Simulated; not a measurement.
Results of a calculation; reference values are marked as such.
Species: the tin ion Sn14+. Configuration: [Ar] 3d10 4p6 4d2 (not the ground configuration). Level of theory: scalar-relativistic Kohn-Sham, RPBE, spin-polarised, spherical densities, point nucleus; open shells are filled with parallel spins first (spin-orbit coupling, left out, can overturn this in heavy ions) (a radial shooting solver on a logarithmic mesh with Libxc functionals).

Radial electron density D(r) = 4 pi r^2 rho(r):

r (bohr)  D(r) (e/bohr)   spin D(r)
0.002422          7.034  -0.0000748
0.003104          10.42   -0.000111
0.004009          15.33   -0.000163
0.005138          21.73   -0.000231
0.006584          29.84   -0.000318
0.008505          39.69   -0.000428
0.0109            49.70   -0.000550
0.01397           58.42   -0.000677
0.01804           63.77   -0.000787
0.02312           63.86   -0.000747
0.02963           59.84  -0.0000154
0.03827           56.12     0.00366
0.04904           59.04      0.0167
0.06335           70.33      0.0576
0.08118           80.95       0.157
0.104             79.15       0.359
0.1344            64.60       0.679
0.1722            55.83       0.973
0.2207            62.24       0.967
0.285             65.78       0.469
0.3653            48.27     -0.0124
0.4681            25.02       0.483
0.6046            16.01        2.10
0.7748            14.45        3.09
1.001             8.210        2.20
1.283             2.288       0.764
1.644            0.2812       0.122
2.123           0.01123     0.00653
2.721         0.0001433    0.000106

D(r) has 3 maxima, at r = 0.0205, 0.0894, 0.265 bohr, and minima at 0.0398, 0.174 bohr, inside which lie 1.99, 11.15 electrons.

Run time: the run behind this needed 0.2 s on one thread (processor not recorded).
